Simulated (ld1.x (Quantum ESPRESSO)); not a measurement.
## Logarithmic derivatives: Sm (Z = 62), ultrasoft

```
Element                 : samarium (Sm)
Generator               : ld1.x (Quantum ESPRESSO) 7.5
Type                    : ultrasoft
Functional              : PBE
Relativity              : scalar-relativistic
Frozen core             : [Kr] 4d10 4f5
Valence charge          : 11
Reference configuration : 5s2 5p6 5d1 6s0 6p0 (charge +2)
Partial waves           : 5s (bound): rcut 2.10, rcutus 2.45 bohr; 6s (bound, empty): rcut 2.10, rcutus 2.45 bohr; 5p (bound): rcut 2.05, rcutus 2.40 bohr; 6p (bound, empty): rcut 2.05, rcutus 2.40 bohr; 5d (bound): rcut 2.15, rcutus 2.55 bohr; 5d channel at -0.75 Ry: rcut 2.15, rcutus 2.55 bohr
Local potential         : all-electron potential smoothed inside 2.20 bohr (lloc = -1)
Core correction         : Bessel-smoothed model core, default radius (core density twice the valence density)
Augmentation charge     : built from norm-conserving waves at rcut, not smoothed further
```

The phase is arctan(r·u′/u) with u = r·R(r), unwrapped; energies in Ry, scanned from -6 to 5 Ry. A pole is an energy at which the radial function vanishes at the test radius. The pseudo phase is shifted by a multiple of π to meet the all-electron one at the reference energy, and phase errors are pseudo minus all-electron; the curves can meet again beyond the range given. Levels narrower than the energy grid can be missing from the lists of poles.

For each channel, where are the poles, and over which energies does the pseudopotential scatter like the atom?

| channel | radius (bohr) | reference energy (Ry) | poles, all-electron | poles, pseudo | unbroken range about the reference energy with phases within 0.05 rad | phase error 1 Ry above the reference energy (rad) |
| --- | --- | --- | --- | --- | --- | --- |
| s | 2.76 | -1.07 | -4.32, 2.42 | -4.32, 3.78 | not even at the reference energy | +1.234 |
| p | 2.76 | -0.77 | -2.64, 3.88 | -2.66, -1.64 | not even at the reference energy | +0.679 |
| d | 2.76 | -1.11 | -0.20 | -0.20, 4.00 | below 1.6 | -0.000 |

A Bessel basis up to 400 Ry misses an occupied level by 3.44 Ry, so cutoffs and ghosts were not judged.

Phases in the p channel:

```
E (Ry)  all-electron  pseudo
 -6.00         1.389   4.528
 -5.74         1.382   4.521
 -5.48         1.374   4.513
 -5.22         1.365   4.503
 -4.96         1.354   4.491
 -4.70         1.340   4.477
 -4.44         1.323   4.458
 -4.18         1.299   4.433
 -3.92         1.264   4.396
 -3.66         1.203   4.330
 -3.40         1.061   4.176
 -3.14         0.330   3.406
 -2.88        -1.310   1.831
 -2.62        -1.580   1.548
 -2.36        -1.673   1.429
 -2.10        -1.727   1.289
 -1.84        -1.768  -0.860
 -1.58        -1.807  -1.613
 -1.32        -1.847  -1.702
 -1.06        -1.895  -1.751
 -0.80        -1.954  -1.792
 -0.54        -2.035  -1.832
 -0.28        -2.156  -1.877
 -0.02        -2.352  -1.930
  0.24        -2.695  -1.997
  0.50        -3.233  -2.088
  0.76        -3.763  -2.219
  1.02        -4.096  -2.419
  1.28        -4.287  -2.732
  1.54        -4.403  -3.168
  1.80        -4.480  -3.609
  2.06        -4.535  -3.930
  2.32        -4.577  -4.136
  2.58        -4.610  -4.268
  2.84        -4.636  -4.359
  3.10        -4.659  -4.423
  3.36        -4.679  -4.472
  3.62        -4.696  -4.509
  3.88        -4.712  -4.539
  4.14        -4.727  -4.564
  4.40        -4.742  -4.584
  4.66        -4.756  -4.602
  4.92        -4.770  -4.617
```

Run time: the calculation behind this took 1 s of wall time on one thread (processor not recorded).
